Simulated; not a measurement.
Reactions of CH₅BF₂OSi, SMILES `BOC[SiH](F)F`.

Calculated with an electronic-structure code (gas phase, PBE0-D4/def2-TZVP geometries, no zero-point term in ΔE). CBS: MP2 limit from def2 TZ/QZ plus the TZ coupled-cluster correction, frozen cores. This one scheme is used for every species, atoms too. Open shells (•) are unrestricted, without spin–orbit coupling. Spin–orbit coupling would lower the free atoms: a little for B, C, F, O, Si. Bonds to Ge are less sure, by a few kJ/mol each and by 10 to 20 or more in all where they break to atoms, as the def2 sets lack core-valence functions. Scalar relativity is left out up to krypton. Each species was taken in one conformer, which may not be the lowest. Close contacts that the SMILES don't draw, and that count in the energies: H···Al 2.01 Å in `B[CH](B)[AlH2]`.

(1) Order these by ΔE at CCSD(T)/CBS, lowest first. (Estimate.)
A. `BOC[SiH](F)F` → B• + C• + 2 F• + 5 H• + O• + Si•
B. `BOC[SiH](F)F` + H–F → `BOCF` + `F[SiH2]F`
C. `BOC[SiH](F)F` + H–F → `FC[SiH](F)F` + `BO`
D. `BOC[SiH](F)F` + `C=C[SiH2][S][AlH2]` → `C=C[SiH2]S[SiH](F)F` + `BO[CH2][AlH2]`
E. `BOC[SiH](F)F` + `B[CH2][AlH2]` → `B[CH](B)[AlH2]` + `OC[SiH](F)F`
F. `BOC[SiH](F)F` + `[NH2][GeH3]` → `B[NH][GeH3]` + `OC[SiH](F)F`
G. `BOC[SiH](F)F` → `BOCF` + `F[SiH]`

Largest T1 diagnostic: 0.015, for `F[SiH]`.

Answers

(1) F (+1.9 kJ/mol), C (+13.1 kJ/mol), B (+48.9 kJ/mol), D (+65.8 kJ/mol), E (+89.3 kJ/mol), G (+402.0 kJ/mol), A (+4380.0 kJ/mol).

Wall times of runs on species here (2 to 13 atoms): PBE0-D4/def2-TZVP relaxation (15 runs), 0.76 to 72 s each on 2 to 4 threads, plus one NVIDIA H100 GPU for one of the runs; PBE0-D4/def2-TZVP vibrational analysis (11 runs), 1.2 s to 3 min each on 2 to 4 threads. They ran on various AMD EPYC, Arm Neoverse and Intel Xeon processors (where recorded). Some hosts and some GPUs were shared, so the times are rough. The program was a development build.
